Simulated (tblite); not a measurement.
Parent: `[N:1]#[C:2][C@@H:3]([SiH3:4])[CH:5]=[O:6]` with C2–C3–C5–O6 153°, C3H5NOSi.

Computed geometry: GFN2-xTB, gas phase. One conformer each, not checked by frequencies here.

```csv
coordinate of the parent,value
N1≡C2,1.144 Å
C2–C3,1.426 Å
C3–Si4,1.950 Å
C3–C5,1.487 Å
C5=O6,1.200 Å
N1–C2–C3,179.1°
C2–C3–Si4,109.0°
C2–C3–C5,113.0°
Si4–C3–C5,106.7°
C3–C5–O6,124.4°
```

Q: How does the shared frame change in `[N:1]#[C:2][C@@:3]([SiH3:4])([CH:5]=[O:6])[O:7][SiH3:8]` with C2–C3–C5–O6 140°, C2–C3–O7–Si8 -128°, C3H7NO2Si2? Atoms pair as N1 = N1, C2 = C2, C3 = C3, Si4 = Si4, C5 = C5, O6 = O6 (parent first).

A: 
| parent | relative | value in the relative | change |
| --- | --- | --- | --- |
| N1≡C2 | N1≡C2 | 1.145 Å | +0.001 |
| C2–C3 | C2–C3 | 1.433 Å | +0.007 |
| C3–Si4 | C3–Si4 | 1.961 Å | +0.011 |
| C3–C5 | C3–C5 | 1.471 Å | -0.016 |
| C5=O6 | C5=O6 | 1.205 Å | +0.005 |
| N1–C2–C3 | N1–C2–C3 | 179.0° | -0.1 |
| C2–C3–Si4 | C2–C3–Si4 | 107.7° | -1.3 |
| C2–C3–C5 | C2–C3–C5 | 111.8° | -1.2 |
| Si4–C3–C5 | Si4–C3–C5 | 107.9° | +1.2 |
| C3–C5–O6 | C3–C5–O6 | 122.9° | -1.5 |

Of the parent's bonds, C3–C5 changes most (-0.016 Å). Bonds of the relative outside the shared frame: C3–O7 1.389, O7–Si8 1.645 Å. Point group C1 → C1.

Q: How does the shared frame change in `[N:1]#[C:2][C@:3]([SiH3:4])([CH:5]=[O:6])[CH2:7][SiH3:8]` with C2–C3–C5–O6 -149°, C2–C3–C7–Si8 60°, C4H9NOSi2? Atoms pair as N1 = N1, C2 = C2, C3 = C3, Si4 = Si4, C5 = C5, O6 = O6 (parent first).

A: 
```json
{"parent": "N1≡C2", "relative": "N1≡C2", "value in the relative": "1.145 Å", "change": "+0.001"}
{"parent": "C2–C3", "relative": "C2–C3", "value in the relative": "1.427 Å", "change": "+0.001"}
{"parent": "C3–Si4", "relative": "C3–Si4", "value in the relative": "1.955 Å", "change": "+0.005"}
{"parent": "C3–C5", "relative": "C3–C5", "value in the relative": "1.485 Å", "change": "-0.002"}
{"parent": "C5=O6", "relative": "C5=O6", "value in the relative": "1.203 Å", "change": "+0.003"}
{"parent": "N1–C2–C3", "relative": "N1–C2–C3", "value in the relative": "178.8°", "change": "-0.3"}
{"parent": "C2–C3–Si4", "relative": "C2–C3–Si4", "value in the relative": "105.9°", "change": "-3.1"}
{"parent": "C2–C3–C5", "relative": "C2–C3–C5", "value in the relative": "111.4°", "change": "-1.6"}
{"parent": "Si4–C3–C5", "relative": "Si4–C3–C5", "value in the relative": "103.8°", "change": "-2.9"}
{"parent": "C3–C5–O6", "relative": "C3–C5–O6", "value in the relative": "124.6°", "change": "+0.2"}
```

Of the parent's bonds, C3–Si4 changes most (+0.005 Å). Bonds of the relative outside the shared frame: C3–C7 1.530, C7–Si8 1.912 Å. Point group C1 → C1.

Time and hardware: 3 timed runs behind this (GFN2-xTB geometry optimisation; inputs of 11 to 17 atoms) took 0.61 to 1.3 s of wall time each, on one thread of Arm Neoverse N1 or Arm Neoverse V1. The hosts were shared with other jobs, which can slow a run.
